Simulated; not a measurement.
Values are calculated unless marked as measured or tabulated.
Ca3+, configuration [Ne] 3s2 3p5 (the NIST ground configuration). Code: a radial shooting solver on a logarithmic mesh with Libxc functionals. Model: non-relativistic Kohn-Sham, PBEsol, spin-polarised, spherical densities, point nucleus; open shells are filled with parallel spins first.

Unscreened Slater integrals over Kohn-Sham orbitals (eV). They are taken over the spin-up orbitals. Empty in this configuration: 3d.

F0(3p,3p): 20.385
F2(3p,3p): 10.325
F0(3p,3s): 21.011
G1(3p,3s): 14.035
F0(3p,2p): 27.612
F2(3p,2p): 5.2975
G0(3p,2p): 2.1090
G2(3p,2p): 2.1672
F0(3p,3d): 18.688
F2(3p,3d): 9.0678
G1(3p,3d): 11.327
G3(3p,3d): 6.8940
F0(3s,3s): 21.706
F0(3s,2p): 28.796
G1(3s,2p): 2.3384
F0(3s,3d): 19.209
G2(3s,3d): 8.6558
F0(2p,2p): 75.811
F2(2p,2p): 35.454
F0(2p,3d): 23.708
F2(2p,3d): 4.0195
G1(2p,3d): 2.7180
G3(2p,3d): 1.5351
F0(3d,3d): 17.364
F2(3d,3d): 8.3296
F4(3d,3d): 5.2459

Derived for the open shells (J is the average intra-shell exchange parameter used in DFT+U). 3p: J = F2/5 = 2.065 eV.

The run behind this needed 0.12 s (wall time) on one thread (processor not recorded).
